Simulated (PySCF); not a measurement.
Species: C4H5O2P.
Numbering: `[O:1]=[P@@H:2]1[CH:3]=[CH:4][CH:5]=[C:6]1[OH:7]` (hydrogens: H8 on P2; H9 on C3; H10 on C4; H11 on C5; H12 on O7)

Geometry (PBE0/cc-pVDZ, Å), atoms numbered from 1 in this order:
```xyz
12
C4H5O2P angstrom
O      1.243    1.155    1.956
P      0.483    0.877    0.679
C     -1.285    0.565    0.521
C     -1.431   -0.540   -0.243
C     -0.220   -1.277   -0.633
C      0.908   -0.693   -0.181
O      2.168   -1.126   -0.300
H      0.700    1.835   -0.371
H     -2.088    1.212    0.870
H     -2.412   -0.900   -0.568
H     -0.257   -2.215   -1.188
H      2.713   -0.619    0.323
```

Computed with PySCF, PBE0/cc-pVDZ geometry optimisation, gas phase.

Take the most abundant isotopes and a rigid rotor. The values belong to one conformer with, in the numbering `[O:1]=[P@@H:2]1[CH:3]=[CH:4][CH:5]=[C:6]1[OH:7]`, C5–C6–O7–H -165°.

Q: What are A, B and C (cm⁻¹)?

A: Ia = 171.64, Ib = 185.05, Ic = 338.62 u·Å²; 505379 MHz·u·Å²/I gives 2944, 2731 and 1492 MHz, that is A = 0.09822, B = 0.09110, C = 0.04978 cm⁻¹.

Q: Classify the top.

A: An asymmetric top. Ray's parameter κ = (2B − A − C)/(A − C) = 0.706; −1 is the prolate and +1 the oblate limit.

Q: Is it planar, by Δ = Ic − Ia − Ib?

A: Not planar: Δ = Ic − Ia − Ib = -18.07 u·Å². For a rigid frame Δ = −2 Σ m c², so Σ m c² = 9.04 u·Å² lies off the ab plane: 3.10 from hydrogen and 5.94 from heavier atoms. The atom farthest from that plane is 1.71 Å away.

Q: Predict some low-J microwave lines.

A: The dipole components are |μa| = 2.47 D, |μb| = 0.32 D, |μc| = 1.31 D. The squared components, which scale the intensities, stand as 1.00 : 0.02 : 0.28 (a : b : c). Some lines, for components of 0.1 D or more:

```csv
type,branch,"J(Ka,Kc)",MHz,lower level (cm⁻¹)
c,Q,"2(2,1) ← 2(1,1)",640,0.512
b,Q,"2(2,0) ← 2(1,1)",1691,0.512
a,Q,"3(2,1) ← 3(2,2)",3412,0.956
b,Q,"3(2,1) ← 3(1,2)",3536,0.952
b,Q,"2(2,1) ← 2(1,2)",4356,0.388
b,Q,"3(3,1) ← 3(2,2)",4691,0.956
c,R,"1(1,0) ← 0(0,0)",5675,0.000
a,Q,"3(1,2) ← 3(1,3)",6617,0.732
b,Q,"3(1,2) ← 3(0,3)",6619,0.731
a,R,"2(1,2) ← 1(1,1)",7208,0.148
a,R,"2(0,2) ← 1(0,1)",7397,0.141
b,R,"3(0,3) ← 2(1,2)",10283,0.388
c,R,"2(1,1) ← 1(0,1)",11137,0.141
b,R,"3(1,2) ← 2(2,1)",12546,0.534
a,R,"3(2,2) ← 2(2,1)",12670,0.534
b,R,"3(3,0) ← 2(2,1)",18176,0.534
b,R,"3(2,1) ← 2(1,2)",20439,0.388
```

Q: Estimate the classical rotational partition function at 100 K, 200 K and 500 K.

A: Point group C1, symmetry number σ = 1; q = (√π/σ)·√((kT/h)³/(ABC)), k/h = 20836.6 MHz/K: 48700 at 100 K, 138000 at 200 K, 544000 at 500 K.

No PBE0/cc-pVDZ frequencies stand behind this structure, so it isn't proved a minimum. No vibrational averaging or centrifugal distortion is included, and the geometry carries the error of its method.

Timing: the PBE0/cc-pVDZ geometry optimisation behind this (12 atoms in its input) took 44 s (wall time) on one thread of Arm Neoverse V1, with a peak memory of 0.59 GiB. The host was shared with other jobs, which can slow a run.
